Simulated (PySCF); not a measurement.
# Two-component Hartree-Fock for Es⁷⁸⁺ (einsteinium, charge +78)

Start: [Ar] 3d3; 3d3/2 filled at m_j = -1/2, +1/2, +3/2. Calculated with PySCF 2.14 in an uncontracted even-tempered set (15 s from 31 bohr⁻², ratio 2.8; 13 p from 41 bohr⁻², ratio 2.8; 8 d from 41 bohr⁻², ratio 2.8; 3 f from 130 bohr⁻², ratio 3): generalised Hartree-Fock with the X2C-1e Hamiltonian and a Gaussian nucleus; one run each with spin-orbit coupling (SO) switched off, then screened by Boettger's factors.

```json
{"spinor shell": "1s1/2", "electrons": "2", "ε, spin-free (eV)": "-146039.4", "ε, screened SO (eV)": "-145902.4", "weight of nominal j (screened SO)": "1.000", "rms radius, screened SO (bohr)": "0.0136"}
{"spinor shell": "2s1/2", "electrons": "2", "ε, spin-free (eV)": "-33504.7", "ε, screened SO (eV)": "-33455.2", "weight of nominal j (screened SO)": "1.000", "rms radius, screened SO (bohr)": "0.0548"}
{"spinor shell": "2p1/2", "electrons": "2", "ε, spin-free (eV)": "-28395.9", "ε, screened SO (eV)": "-32601.9", "weight of nominal j (screened SO)": "1.000", "rms radius, screened SO (bohr)": "0.0456"}
{"spinor shell": "2p3/2", "electrons": "4", "ε, spin-free (eV)": "-28395.9", "ε, screened SO (eV)": "-26970.8", "weight of nominal j (screened SO)": "1.000", "rms radius, screened SO (bohr)": "0.0558"}
{"spinor shell": "3s1/2", "electrons": "2", "ε, spin-free (eV)": "-12866.9", "ε, screened SO (eV)": "-12851.1", "weight of nominal j (screened SO)": "1.000", "rms radius, screened SO (bohr)": "0.136"}
{"spinor shell": "3p1/2", "electrons": "2", "ε, spin-free (eV)": "-11402.5", "ε, screened SO (eV)": "-12517.9", "weight of nominal j (screened SO)": "1.000", "rms radius, screened SO (bohr)": "0.128"}
{"spinor shell": "3d3/2", "electrons": "3", "ε, spin-free (eV)": "-10456.5", "ε, screened SO (eV)": "-10612.3", "weight of nominal j (screened SO)": "1.000", "rms radius, screened SO (bohr)": "0.124"}
```

Question: Where does 3p3/2 lie, and what is the 3p spin-orbit splitting (screened SO)?

Answer: At -11009.4 eV, 1508.5 eV above 3p1/2.

```csv
quantity,spin-free,screened SO
E (hartree),-26482.19744,-26637.15799
M_J,3/2,3/2
⟨J²⟩,6.750,3.752
⟨L²⟩,12.000,7.555
⟨S²⟩,3.750,2.202
```

Each row is a mean over spinors that exchange with the open shell spreads, by up to 38.539 eV (3p1/2).

Breit and QED terms are absent; they matter most for the inner s and p1/2 levels.

Densities and radii are taken from the X2C orbitals without a picture-change correction, which distorts them close to the nucleus.

Without spin-orbit coupling the j labels of p, d and f shells carry no meaning; the spin-free column gives the mean over the occupied spinors of each nl shell, and its ⟨J²⟩ belongs to a mixture of degenerate components.

Time and hardware: of two timed runs behind this, the shorter took 6.5 s of wall time and the longer 13 s, on one thread of Arm Neoverse V1. The hosts were shared with other jobs. Work shared with other runs, such as the integrals, isn't counted.
